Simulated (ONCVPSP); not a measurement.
Building the ONCV potential for neptunium (LDA (Perdew-Zunger), scalar-relativistic).

ONCVPSP 4.0.1 was run on this input:

```
# ATOM AND REFERENCE CONFIGURATION
# atsym  z   nc   nv     iexc    psfile
  Np 93.00   15    3        3      upf
#
#   n    l    f
    1    0    2.00
    2    0    2.00
    2    1    6.00
    3    0    2.00
    3    1    6.00
    3    2   10.00
    4    0    2.00
    4    1    6.00
    4    2   10.00
    4    3   14.00
    5    0    2.00
    5    1    6.00
    5    2   10.00
    6    0    2.00
    6    1    6.00
    5    3    4.00
    6    2    1.00
    7    0    1.00
#
# PSEUDOPOTENTIAL AND OPTIMIZATION
# lmax
    3
#
#   l,   rc,      ep,       ncon, nbas, qcut
    0    3.10    0.00    3    8    2.40
    1    3.20    0.19    4    7    2.10
    2    2.60    0.00    4    7    4.30
    3    1.60    0.00    4    9   10.60
#
# LOCAL POTENTIAL
# lloc, lpopt,  rc(5),   dvloc0
    4    5    1.05    0.00
#
# VANDERBILT-KLEINMAN-BYLANDER PROJECTORs
# l, nproj, debl
    0    2    2.30
    1    2    0.90
    2    1    2.00
    3    1    1.90
#
# MODEL CORE CHARGE
# icmod, fcfact, rcfact
    3    2.25    1.15
#
# LOG DERIVATIVE ANALYSIS
# epsh1, epsh2, depsh
   -2.00    5.00    0.02
#
# OUTPUT GRID
# rlmax, drl
    6.00    0.01
#
# TEST CONFIGURATIONS
# ncnf
    4
# nvcnf
#   n    l    f
    3
    5    3    4.00
    6    2    1.00
    7    0    2.00
#
    3
    5    3    4.00
    6    2    1.00
    7    0    0.00
#
    3
    5    3    4.00
    6    2    0.00
    7    0    0.00
#
    3
    5    3    3.00
    6    2    0.00
    7    0    0.00
#
```

Command:

```bash
oncvpsp.x < Np.dat > Np.out
```

Resulting log (shortened: citation, most of the input echo, consistency checks and plot data are left out):

```
ONCVPSP  (Optimized Norm-Conservinng Vanderbilt PSeudopotential)
scalar-relativistic version 4.0.1

#   n    l    f        energy (Ha)
    1    0    2.00    -4.3786191E+03
    2    0    2.00    -8.2234511E+02
    2    1    6.00    -6.8037424E+02
    3    0    2.00    -2.0856099E+02
    3    1    6.00    -1.6928687E+02
    3    2   10.00    -1.3587055E+02
    4    0    2.00    -5.3667925E+01
    4    1    6.00    -4.0850588E+01
    4    2   10.00    -2.8185968E+01
    4    3   14.00    -1.4823460E+01
    5    0    2.00    -1.2213196E+01
    5    1    6.00    -8.2150100E+00
    5    2   10.00    -4.0757181E+00
    6    0    2.00    -2.0738666E+00
    6    1    6.00    -1.1157051E+00
    5    3    4.00    -3.9055763E-01
    6    2    1.00    -2.9881942E-01
    7    0    1.00    -3.5766342E-01

Reference configufation results
  iterations    24
  all-electron total energy (Ha)   -2.87528039D+04

Begin loop to  construct optimized pseudo wave functions
and semi-local pseudopoentials for all angular momenta

   Wellstate for l =  0  n = 10
     eigenvalue =   1.9423
     asymptotic potential =   2.4423
     half-point radius =  5.9191

Calculating optimized projector #   1

 for l=   0

    Fraction of norm inside rc  0.332033
    Optimizing pswf for qcut=   2.40 a_B^-1,  ecut=   2.87 Ha
    Residual kinetic energy error=  4.52D-05 Ha
 ERROR pspot:  first pseudo wave function has node,          program will stop
 ERROR pspot: try changing psp parameters for this l
```

The run stopped because the optimised pseudo-wave of the first projector has a node, so the radial equation cannot be inverted for a potential.

The run took about 0.41 s on one core of a shared server CPU.
